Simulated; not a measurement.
Gas-phase electronic energies from the program, PBE0-D4/def2-TZVP geometries. CCSD(T)/CBS is the MP2 limit (def2-TZVPP, def2-QZVPP) plus CCSD(T) − MP2 in def2-TZVPP, frozen cores. This one scheme is used for every species. DFT in def2-TZVPP. B3LYP here is the variant with VWN-RPA as its local correlation; programs differ in this. HSE06 is defined as in plane-wave codes. Elements past krypton have def2 core potentials. For Te outer-core shells are correlated without core-valence functions, which leaves a few kJ/mol of doubt a bond. One conformer a species, not always the lowest.

`SC#C[TeH]` + `BO` → `BOC#CS` + H₂Te  (substitution at a C–Te bond)

`SC#C[TeH]`:

Cartesian coordinates in Å:
```
S -1.772 0.234 1.613
C -0.439 0.127 0.616
C 0.562 -0.049 -0.048
Te 2.301 -0.169 -1.036
H -2.426 1.203 0.942
H 1.775 -1.345 -2.087
```

`BO`:

```xyz
5

B     0.057   -0.231   -0.347
O    -0.282    0.006    0.936
H    -0.059   -1.357   -0.736
H     0.455    0.658   -1.051
H    -0.171    0.924    1.197
```

`BOC#CS`:

```xyz
8

B     1.827    0.314   -0.825
O     1.264   -0.368    0.218
C    -0.002   -0.373    0.501
C    -1.163   -0.412    0.808
S    -2.747   -0.556    1.349
H     3.007    0.197   -0.925
H     1.132    0.962   -1.547
H    -3.317    0.234    0.420
```

H₂Te:

Z-matrix (Å, degrees):
```
Te
H 1 1.656
H 1 1.656 2 90.4
```

```tsv
level	ΔE (kJ/mol)	difference from CCSD(T)/CBS
LDA (SPW92)	73.3	-29.5
PBE-D4	88.6	-14.2
revPBE-D4	90.9	-11.9
BLYP-D4	89.0	-13.8
r2SCAN-D4	91.7	-11.1
B97M-V	94.0	-8.8
B3LYP-D4	88.0	-14.8
r2SCANh-D4	90.9	-11.9
r2SCAN0-D4	89.4	-13.4
HSE06-D4	88.4	-14.4
ωB97X-V	87.1	-15.7
ωB97M-V	90.7	-12.1
B2PLYP	95.1	-7.7
PBE-QIDH	95.8	-7.0
PBE	87.0	-15.8
revPBE	90.1	-12.7
BLYP	85.9	-16.9
r2SCAN	91.5	-11.3
PBE0	86.6	-16.2
B3LYP	85.1	-17.7
r2SCANh	90.6	-12.2
r2SCAN0	89.0	-13.8
HSE06	86.9	-15.9
BHLYP	83.3	-19.5
CAM-B3LYP	81.4	-21.4
LC-ωPBE	84.3	-18.5
RPA@PBE/def2-TZVPP	100.1	-2.7
HF/def2-SVP	59.4	-43.4
MP2/def2-SVP	83.0	-19.8
CCSD(T)/def2-SVP	74.3	-28.5
HF/def2-TZVPP	78.4	-24.4
SCS-MP2/def2-TZVPP	105.9	3.1
CCSD/def2-TZVPP	95.9	-6.9
CCSD(T)/def2-TZVPP	99.9	-2.9
HF/def2-QZVPP	78.7	-24.1
MP2/def2-QZVPP	113.1	10.3
SCS-MP2/def2-QZVPP	107.5	4.7
HF/CBS(def2)	78.8	-24.0
MP2/CBS(def2)	114.3	11.5
CCSD/CBS(def2)	98.9	-3.9
CCSD(T)/CBS	102.8	0
```

Largest T1 diagnostic among the species: 0.015.

Leaving LDA and LC-ωPBE aside and taking each functional with its dispersion term where it has one, the values, not all of them listed here, spread over 12.7 kJ/mol, from CAM-B3LYP-D4 to PBE-QIDH. LDA lies −13.7 kJ/mol from PBE without D4. At CCSD(T), def2-SVP lies −28.5 kJ/mol from the extrapolated value and def2-TZVPP −2.9 kJ/mol. In def2-TZVPP, CCSD(T) changes the Hartree–Fock value by +21.5 kJ/mol (the triples alone add +4.0 kJ/mol) and MP2 changes it by +33.0 kJ/mol.

CCSD(T)/CBS has its own doubt, a few kJ/mol and more with outer-core shells, so smaller differences from it don't rank the levels.

Wall times of runs on species here (3 to 8 atoms): HSE06-D4/def2-TZVPP single point (2 runs), 0.35 to 0.86 s each; PBE0-D4/def2-TZVPP single point (4 runs), 0.25 to 4.5 s each; LC-wPBE/def2-TZVPP single point (2 runs), 2.8 to 3.8 s each; r2SCAN-D4/def2-TZVPP single point (4 runs), 0.6 to 6.5 s each; PBE0-D4/def2-TZVP relaxation (4 runs), 1.4 to 38 s each; PBE0-D4/def2-TZVP vibrational analysis (4 runs), 1.5 s to 2.6 min each. They ran on 2 threads of Arm Neoverse V1 (where recorded). Some hosts were shared, so the times are rough. The program was a development build.
